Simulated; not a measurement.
Molecular dynamics of GeH₄OSSn

The input (input.yaml):

```yaml
crystal:
  periodic: [false, false, false]
  atoms:
    - { symbol: O, position_ang: [0.134725, -0.517768, 1.170981] }
    - { symbol: Ge, position_ang: [0.710201, 1.128516, 1.137402] }
    - { symbol: S, position_ang: [0.058227, 1.042395, -1.547465] }
    - { symbol: Sn, position_ang: [-0.654203, -1.035606, -0.578019] }
    - { symbol: H, position_ang: [2.247502, 1.090483, 1.286456] }
    - { symbol: H, position_ang: [-0.198919, 1.910381, 0.026991] }
    - { symbol: H, position_ang: [0.128306, -2.428435, -1.165046] }
    - { symbol: H, position_ang: [-2.33354, -1.247066, -0.387101] }
basis:
  gaussian: { orbitals: def2-mTZVP }
hamiltonian:
  xc: hf
md:
  timestep: 0.5
  n_steps: 200
  ensemble: nve
  temperature: 300.0
  initial_velocities: maxwell_boltzmann
  seed: 7665
```

Command:

```bash
$ dft run input.yaml --threads 2 --pin off --max-ram 3072MiB --backend cpu --events-out ev --progress --plain --runs-dir out
```

It starts at the highest image of a converged band. Of that band: Neighbouring images differ by up to 1.5 eV, so the band resolves the path poorly. A vibrational analysis at the climbing image gives one clearly imaginary mode, 1517i cm⁻¹: a first-order saddle point.

Output, in part (one step line in 4, the closing report, with atoms numbered from 0):

```
md step     0: t =     0.00 fs  T =   300.0 K  F+E_penalty+E_count = -75196.19372887 eV  E_kin = 0.232668 eV  conserved = -75195.96106087 eV  (41 SCF iters)
md step     4: t =     2.00 fs  T =   248.2 K  F+E_penalty+E_count = -75196.15322453 eV  E_kin = 0.192530 eV  conserved = -75195.96069430 eV  (33 SCF iters)
md step     8: t =     4.00 fs  T =   195.3 K  F+E_penalty+E_count = -75196.11184460 eV  E_kin = 0.151461 eV  conserved = -75195.96038339 eV  (33 SCF iters)
md step    12: t =     6.00 fs  T =   218.3 K  F+E_penalty+E_count = -75196.13016068 eV  E_kin = 0.169334 eV  conserved = -75195.96082673 eV  (34 SCF iters)
md step    16: t =     8.00 fs  T =   213.8 K  F+E_penalty+E_count = -75196.12659185 eV  E_kin = 0.165812 eV  conserved = -75195.96077949 eV  (43 SCF iters)
md step    20: t =    10.00 fs  T =   191.3 K  F+E_penalty+E_count = -75196.10861698 eV  E_kin = 0.148385 eV  conserved = -75195.96023183 eV  (33 SCF iters)
md step    24: t =    12.00 fs  T =   313.9 K  F+E_penalty+E_count = -75196.20321854 eV  E_kin = 0.243410 eV  conserved = -75195.95980877 eV  (32 SCF iters)
md step    28: t =    14.00 fs  T =   714.8 K  F+E_penalty+E_count = -75196.51439803 eV  E_kin = 0.554361 eV  conserved = -75195.96003741 eV  (41 SCF iters)
md step    32: t =    16.00 fs  T =  1354.3 K  F+E_penalty+E_count = -75197.01114749 eV  E_kin = 1.050328 eV  conserved = -75195.96081900 eV  (39 SCF iters)
md step    36: t =    18.00 fs  T =  2064.3 K  F+E_penalty+E_count = -75197.56266735 eV  E_kin = 1.600992 eV  conserved = -75195.96167519 eV  (37 SCF iters)
md step    40: t =    20.00 fs  T =  2627.9 K  F+E_penalty+E_count = -75198.00123214 eV  E_kin = 2.038130 eV  conserved = -75195.96310172 eV  (37 SCF iters)
md step    44: t =    22.00 fs  T =  2737.4 K  F+E_penalty+E_count = -75198.08602316 eV  E_kin = 2.123004 eV  conserved = -75195.96301915 eV  (37 SCF iters)
md step    48: t =    24.00 fs  T =  2437.7 K  F+E_penalty+E_count = -75197.85234348 eV  E_kin = 1.890576 eV  conserved = -75195.96176789 eV  (39 SCF iters)
md step    52: t =    26.00 fs  T =  2087.5 K  F+E_penalty+E_count = -75197.57994775 eV  E_kin = 1.618998 eV  conserved = -75195.96095004 eV  (39 SCF iters)
md step    56: t =    28.00 fs  T =  1936.1 K  F+E_penalty+E_count = -75197.46242839 eV  E_kin = 1.501562 eV  conserved = -75195.96086640 eV  (38 SCF iters)
md step    60: t =    30.00 fs  T =  1999.1 K  F+E_penalty+E_count = -75197.51177637 eV  E_kin = 1.550446 eV  conserved = -75195.96133040 eV  (38 SCF iters)
md step    64: t =    32.00 fs  T =  2133.8 K  F+E_penalty+E_count = -75197.61659563 eV  E_kin = 1.654902 eV  conserved = -75195.96169365 eV  (37 SCF iters)
md step    68: t =    34.00 fs  T =  2194.0 K  F+E_penalty+E_count = -75197.66389501 eV  E_kin = 1.701584 eV  conserved = -75195.96231105 eV  (37 SCF iters)
md step    72: t =    36.00 fs  T =  2045.8 K  F+E_penalty+E_count = -75197.54834838 eV  E_kin = 1.586643 eV  conserved = -75195.96170524 eV  (38 SCF iters)
md step    76: t =    38.00 fs  T =  1842.6 K  F+E_penalty+E_count = -75197.39050149 eV  E_kin = 1.429085 eV  conserved = -75195.96141690 eV  (40 SCF iters)
md step    80: t =    40.00 fs  T =  1697.1 K  F+E_penalty+E_count = -75197.27753708 eV  E_kin = 1.316214 eV  conserved = -75195.96132344 eV  (41 SCF iters)
md step    84: t =    42.00 fs  T =  1640.6 K  F+E_penalty+E_count = -75197.23331967 eV  E_kin = 1.272386 eV  conserved = -75195.96093354 eV  (39 SCF iters)
md step    88: t =    44.00 fs  T =  1761.2 K  F+E_penalty+E_count = -75197.32727771 eV  E_kin = 1.365940 eV  conserved = -75195.96133804 eV  (39 SCF iters)
md step    92: t =    46.00 fs  T =  1949.0 K  F+E_penalty+E_count = -75197.47371061 eV  E_kin = 1.511563 eV  conserved = -75195.96214765 eV  (39 SCF iters)
md step    96: t =    48.00 fs  T =  2097.5 K  F+E_penalty+E_count = -75197.58718538 eV  E_kin = 1.626729 eV  conserved = -75195.96045610 eV  (39 SCF iters)
md step   100: t =    50.00 fs  T =  2569.8 K  F+E_penalty+E_count = -75197.95527630 eV  E_kin = 1.993047 eV  conserved = -75195.96222918 eV  (39 SCF iters)
md step   104: t =    52.00 fs  T =  2916.3 K  F+E_penalty+E_count = -75198.22550578 eV  E_kin = 2.261787 eV  conserved = -75195.96371872 eV  (39 SCF iters)
md step   108: t =    54.00 fs  T =  2675.0 K  F+E_penalty+E_count = -75198.03685394 eV  E_kin = 2.074649 eV  conserved = -75195.96220447 eV  (39 SCF iters)
md step   112: t =    56.00 fs  T =  2236.1 K  F+E_penalty+E_count = -75197.69515786 eV  E_kin = 1.734260 eV  conserved = -75195.96089809 eV  (39 SCF iters)
md step   116: t =    58.00 fs  T =  2020.2 K  F+E_penalty+E_count = -75197.52728521 eV  E_kin = 1.566804 eV  conserved = -75195.96048161 eV  (39 SCF iters)
md step   120: t =    60.00 fs  T =  2167.0 K  F+E_penalty+E_count = -75197.64174284 eV  E_kin = 1.680643 eV  conserved = -75195.96109960 eV  (38 SCF iters)
md step   124: t =    62.00 fs  T =  2469.4 K  F+E_penalty+E_count = -75197.87796853 eV  E_kin = 1.915169 eV  conserved = -75195.96279953 eV  (39 SCF iters)
md step   128: t =    64.00 fs  T =  2433.8 K  F+E_penalty+E_count = -75197.85073201 eV  E_kin = 1.887547 eV  conserved = -75195.96318457 eV  (39 SCF iters)
md step   132: t =    66.00 fs  T =  1975.2 K  F+E_penalty+E_count = -75197.49261001 eV  E_kin = 1.531882 eV  conserved = -75195.96072804 eV  (38 SCF iters)
md step   136: t =    68.00 fs  T =  1618.6 K  F+E_penalty+E_count = -75197.21672239 eV  E_kin = 1.255288 eV  conserved = -75195.96143460 eV  (37 SCF iters)
md step   140: t =    70.00 fs  T =  1303.6 K  F+E_penalty+E_count = -75196.97241335 eV  E_kin = 1.011043 eV  conserved = -75195.96137062 eV  (37 SCF iters)
md step   144: t =    72.00 fs  T =  1031.8 K  F+E_penalty+E_count = -75196.76058548 eV  E_kin = 0.800226 eV  conserved = -75195.96035980 eV  (38 SCF iters)
md step   148: t =    74.00 fs  T =  1076.2 K  F+E_penalty+E_count = -75196.79470245 eV  E_kin = 0.834666 eV  conserved = -75195.96003673 eV  (40 SCF iters)
md step   152: t =    76.00 fs  T =  1539.2 K  F+E_penalty+E_count = -75197.15428897 eV  E_kin = 1.193743 eV  conserved = -75195.96054563 eV  (40 SCF iters)
md step   156: t =    78.00 fs  T =  2254.9 K  F+E_penalty+E_count = -75197.71050918 eV  E_kin = 1.748821 eV  conserved = -75195.96168864 eV  (39 SCF iters)
md step   160: t =    80.00 fs  T =  2891.6 K  F+E_penalty+E_count = -75198.20456955 eV  E_kin = 2.242580 eV  conserved = -75195.96198921 eV  (39 SCF iters)
md step   164: t =    82.00 fs  T =  3306.0 K  F+E_penalty+E_count = -75198.52642164 eV  E_kin = 2.564012 eV  conserved = -75195.96240932 eV  (39 SCF iters)
md step   168: t =    84.00 fs  T =  3385.1 K  F+E_penalty+E_count = -75198.58887912 eV  E_kin = 2.625324 eV  conserved = -75195.96355469 eV  (39 SCF iters)
md step   172: t =    86.00 fs  T =  2938.5 K  F+E_penalty+E_count = -75198.24162024 eV  E_kin = 2.278977 eV  conserved = -75195.96264327 eV  (39 SCF iters)
md step   176: t =    88.00 fs  T =  2233.6 K  F+E_penalty+E_count = -75197.69329886 eV  E_kin = 1.732271 eV  conserved = -75195.96102778 eV  (42 SCF iters)
md step   180: t =    90.00 fs  T =  1740.2 K  F+E_penalty+E_count = -75197.31002421 eV  E_kin = 1.349627 eV  conserved = -75195.96039750 eV  (42 SCF iters)
md step   184: t =    92.00 fs  T =  1656.3 K  F+E_penalty+E_count = -75197.24556133 eV  E_kin = 1.284584 eV  conserved = -75195.96097769 eV  (41 SCF iters)
md step   188: t =    94.00 fs  T =  1780.3 K  F+E_penalty+E_count = -75197.34384913 eV  E_kin = 1.380694 eV  conserved = -75195.96315553 eV  (41 SCF iters)
md step   192: t =    96.00 fs  T =  1500.1 K  F+E_penalty+E_count = -75197.12775399 eV  E_kin = 1.163445 eV  conserved = -75195.96430851 eV  (41 SCF iters)
md step   196: t =    98.00 fs  T =   942.3 K  F+E_penalty+E_count = -75196.68779724 eV  E_kin = 0.730845 eV  conserved = -75195.95695183 eV  (41 SCF iters)
md step   200: t =   100.00 fs  T =  1609.1 K  F+E_penalty+E_count = -75197.21239633 eV  E_kin = 1.247967 eV  conserved = -75195.96442975 eV  (40 SCF iters)
Total energy: -75197.21239633 eV, -2763.4465850639 hartree
Atom 0 at     0.055051    -0.521062     1.154498 Å, force     0.455681     0.464310     1.197847 eV/Å
Atom 1 at     0.687266     1.107083     1.042937 Å, force    -2.319175    -0.512364    -1.497060 eV/Å
Atom 2 at     0.177284     1.212067    -1.429148 Å, force    -1.766014    -1.650961     1.429199 eV/Å
Atom 3 at    -0.660449    -1.069981    -0.556219 Å, force    -0.186363     1.132852    -2.284804 eV/Å
Atom 4 at     1.816684     1.414803     0.256403 Å, force     3.489698     0.273659     0.503536 eV/Å
Atom 5 at     0.191474     1.990982     2.156946 Å, force    -0.214124     0.190638     0.141746 eV/Å
Atom 6 at     0.046730    -2.495241    -1.119941 Å, force     0.414882    -0.152722     0.023937 eV/Å
Atom 7 at    -2.345444    -1.336835    -0.794433 Å, force     0.125417     0.254587     0.485599 eV/Å
Dipole moment:     0.035633    -0.241655     0.637734 e Å
```

All steps were run. The conserved energy stayed within 0.51 meV per atom of its start (net change -0.42 meV per atom), so the integration is sound. The system heated up, since it started high on the potential surface and ran downhill. A run of 0.1 ps of so small a system gives no equilibrium averages. The orbitals stay closed-shell, which can raise the energy where a bond breaks towards radicals; this wasn't checked here.

The step under study would form S3–H6 and break Ge2–H6. These pairs go: S3–H6 1.82 → 3.67 Å, Ge2–H6 1.63 → 1.51 Å. In the last frame they stand as before the step (other bonds may differ from the relaxed reactants and products). It ends as one piece, GeH4OSSn. Pairs count as bonded within 1.25 times the sum of covalent radii (0.12 Å more for H–H).

Last frame:

```xyz
8
Properties=species:S:1:pos:R:3
O 0.055 -0.521 1.155
Ge 0.687 1.107 1.043
S 0.177 1.212 -1.429
Sn -0.660 -1.070 -0.556
H 1.817 1.415 0.256
H 0.192 1.991 2.157
H 0.047 -2.495 -1.120
H -2.345 -1.337 -0.794
```

Run time: 12 min on 2 threads of Arm Neoverse V1 (shared host), peak memory 0.35 GiB.
